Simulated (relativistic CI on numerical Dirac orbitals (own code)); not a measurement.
# One change at a time: Lr22+

Base calculation: Dirac-Coulomb-Breit CI, KLI orbitals optimised for each configuration, a model potential for QED, unscaled Slater integrals.

Configurations in the expansion (outside the closed core [Xe] 4f14): 5d10 5f 6s2, 5d10 5f2 6s, 5d10 5f 6s 6p, 5d10 6s2 6p, 5d10 5f 6s 6d, 5d10 6s 6p2, 5d10 6s2 5g, 5d9 5f2 6s2, 5d10 5f2 6d, 5d10 6s2 6d, 5d10 5f 6s 6f, 5d10 5f3, 5d9 5f4. Double excitations out of closed p, d and f shells are left out; levels of such configurations are missing from the list, as are those of other unlisted configurations, and high levels can miss mixing partners.

The lowest level and the first level of each name with at least 55 % of one term (blank where a level has no safe partner in the second run):

```csv
Level,Base (cm⁻¹),Shift (cm⁻¹)
5d10 5f 6s2 2F°_5/2,0.0,0.0
5d10 5f 6s2 2F°_7/2,34208.7,-34208.7
5d10 5f2 6s 4H_7/2,70145.8,-559640.8
5d10 5f2 6s 4H_9/2,77950.8,-567445.8
5d10 5f2 6s 4F_3/2,83732.9,-564868.4
5d10 5f2 6s 4F_5/2,89889.5,-571025.0
5d10 5f2 6s 4H_11/2,104093.4,-593588.4
5d10 5f2 6s 4F_7/2,109536.9,-590672.4
5d10 5f2 6s 2H_9/2,117308.9,-593873.4
5d10 5f2 6s 4P_1/2,123659.6,-574229.9
5d10 5f2 6s 4H_13/2,123778.8,-613273.8
5d10 5f2 6s 4P_3/2,135935.0,
5d10 5f2 6s 2I_13/2,154478.2,-602694.9
5d10 5f2 6s 2P_1/2,156838.4,-595133.9
```

At this charge transitions that keep the count of f electrons are usually good to a few per cent. Terms inside the open d or f shell come out 10 to 20 % too wide with unscaled integrals. Levels that differ in their count of f electrons can be misplaced by several ten thousand cm⁻¹, since the correlation energy of f electrons is missing or only estimated; rates across such gaps can be off by orders of magnitude.

**Question.** One thing was changed in a second run, which moved the levels as shown. Which?
A. one mean potential for all configurations
B. Breit term removed
C. QED terms removed
D. P86 correlation estimate
E. non-relativistic limit
F. configuration mixing switched off

**Answer.** E. Non-relativistic limit. Without relativity the fine structure collapses and s electrons lose their extra binding.

LS names give the leading component of a level, which can be under half, so a name can repeat, a term be missing and a line seem to break the LS rules.

Timing: of two timed runs behind this, the shorter took 1 s of wall time and the longer 1.3 s, on one thread of Intel Xeon 6975P-C (Granite Rapids). The hosts were shared with other jobs.
